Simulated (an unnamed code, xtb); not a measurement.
One start, two levels: [Ti(OH)4]+, ligands placed rigidly round Ti1: square pyramidal cap.

```xyz
9

Ti     0.1374     0.5046     0.5524
O     -0.1700     1.1766    -1.0044
H     -0.5048     1.9560    -1.4509
O     -1.5745     0.2962     0.4591
H     -2.0867    -0.4849     0.2294
O     -0.0067    -1.1385     1.1107
H      0.4399    -1.8866     0.7016
O      1.4078    -0.2488    -0.3678
H      2.3574    -0.1749    -0.2301
```
Charge +1, spin multiplicity 2.

With GFN2-xTB in xtb 6.7.1 the first stationary point (minimum) lies 233.8 kJ/mol below the start; the intended bonds are there, in a shape that is tetrahedral; point group Td.

**Question.** What does PBE0/def2-TZVP, unrestricted as run in the unnamed code give from the same start?

**Answer.** The same connectivity: the first stationary point (minimum) lies 341.1 kJ/mol below the start; the intended bonds are there, in a shape that is four-coordinate with largest angles of 118° and 114°; point group Cs.
Distances (Å): Ti1–O2 1.879, Ti1–O4 1.732, Ti1–O6 1.722, Ti1–O8 1.879, O2–H3 0.971, O4–H5 0.963, O6–H7 0.962, O8–H9 0.971; angles (°): O2–Ti1–O4 113.6, O2–Ti1–O6 114.2, O2–Ti1–O8 77.1, O4–Ti1–O6 117.6, O4–Ti1–O8 113.6, O6–Ti1–O8 114.2, Ti1–O2–H3 132.6, Ti1–O4–H5 152.0, Ti1–O6–H7 176.7, Ti1–O8–H9 132.6. The multiplicity was held at 2; other spin states were not compared, and one may lie lower.
GFN2-xTB: This xTB method has no spin polarisation; the multiplicity only sets the occupations.
PBE0: Another start of this set ends 7.45 kJ/mol lower at this level (four-coordinate with largest angles of 119° and 116°; that end against this one: sorted bond angles differing by up to 15°; C2).
PBE0: <S²> = 0.78. Bonds are judged by distance (1.2 times the sum of covalent radii, 1.32 for bridging hydrogen, 1.5 where pieces are held stiffly; atoms across a flat four-ring of two O, N, S or halogen bridges, and doubly bridged s-block atoms, are not joined).
